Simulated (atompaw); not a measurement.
# Cutoff test, oxygen (O), PAW (atompaw)

atompaw 4.2.0.5 input, output lines left out:

```
O 8
GGA-PBESOL loggrid 1500 logderivrange -4 5 226
2 2 0 0 0 0
2 1 4
0 0 0
c
v
v
1
1.20 1.15 1.15 1.00
y
-0.15
n
y
0.9
n
custom polynom gramschmidtortho besselshape
2 0 ultrasoft
0.85
1.20
1.20
1.20
```

The pseudo-atom Hamiltonian at the reference potential is diagonalised in spherical Bessel functions j_l(qr) that vanish at 20 bohr, with q² up to the cutoff. All-electron valence levels (Ry): 2s -1.7465, 2p -0.6601.

Task: How do the lowest levels (Ry) of each channel move with the cutoff, and are there ghosts?

Result:

```json
{"cutoff (Ry)": "8", "s #1": "-1.6739", "s #2": "-0.0058", "p #1": "-0.0821", "p #2": "0.0513", "d #1": "0.0790", "f #1": "0.1203", "f #2": "0.2625", "Σ f·Δε (mRy)": "2457.2"}
{"cutoff (Ry)": "12", "s #1": "-1.7278", "s #2": "-0.0073", "p #1": "-0.2117", "p #2": "0.0457", "d #1": "0.0790", "f #1": "0.1203", "f #2": "0.2625", "Σ f·Δε (mRy)": "1831.2"}
{"cutoff (Ry)": "18", "s #1": "-1.7396", "s #2": "-0.0077", "p #1": "-0.4207", "p #2": "0.0422", "d #1": "0.0790", "f #1": "0.1203", "f #2": "0.2625", "Σ f·Δε (mRy)": "971.2"}
{"cutoff (Ry)": "21", "s #1": "-1.7401", "s #2": "-0.0077", "p #1": "-0.4953", "p #2": "0.0414", "d #1": "0.0790", "f #1": "0.1203", "f #2": "0.2625", "Σ f·Δε (mRy)": "672.1"}
{"cutoff (Ry)": "30", "s #1": "-1.7402", "s #2": "-0.0077", "p #1": "-0.6263", "p #2": "0.0403", "d #1": "0.0790", "f #1": "0.1203", "f #2": "0.2625", "Σ f·Δε (mRy)": "147.6"}
{"cutoff (Ry)": "40", "s #1": "-1.7413", "s #2": "-0.0077", "p #1": "-0.6551", "p #2": "0.0401", "d #1": "0.0790", "f #1": "0.1203", "f #2": "0.2625", "Σ f·Δε (mRy)": "30.3"}
{"cutoff (Ry)": "50", "s #1": "-1.7430", "s #2": "-0.0077", "p #1": "-0.6595", "p #2": "0.0401", "d #1": "0.0790", "f #1": "0.1203", "f #2": "0.2625", "Σ f·Δε (mRy)": "9.5"}
{"cutoff (Ry)": "60", "s #1": "-1.7446", "s #2": "-0.0077", "p #1": "-0.6596", "p #2": "0.0401", "d #1": "0.0790", "f #1": "0.1203", "f #2": "0.2625", "Σ f·Δε (mRy)": "5.7"}
{"cutoff (Ry)": "70", "s #1": "-1.7457", "s #2": "-0.0077", "p #1": "-0.6597", "p #2": "0.0401", "d #1": "0.0790", "f #1": "0.1203", "f #2": "0.2625", "Σ f·Δε (mRy)": "3.0"}
{"cutoff (Ry)": "90", "s #1": "-1.7463", "s #2": "-0.0077", "p #1": "-0.6600", "p #2": "0.0401", "d #1": "0.0790", "f #1": "0.1203", "f #2": "0.2625", "Σ f·Δε (mRy)": "0.7"}
{"cutoff (Ry)": "110", "s #1": "-1.7463", "s #2": "-0.0077", "p #1": "-0.6601", "p #2": "0.0401", "d #1": "0.0790", "f #1": "0.1203", "f #2": "0.2625", "Σ f·Δε (mRy)": "0.4"}
{"cutoff (Ry)": "400", "s #1": "-1.7465", "s #2": "-0.0077", "p #1": "-0.6601", "p #2": "0.0401", "d #1": "0.0790", "f #1": "0.1203", "f #2": "0.2625", "Σ f·Δε (mRy)": "0.0"}
```

Result: no extra level below or beside the all-electron valence levels (s, p, d, f tested); 10 mRy is reached at 50 Ry and 1 mRy at 90 Ry.

Time and hardware: the atompaw run behind this took 0.44 s (wall time) on one thread (processor not recorded).
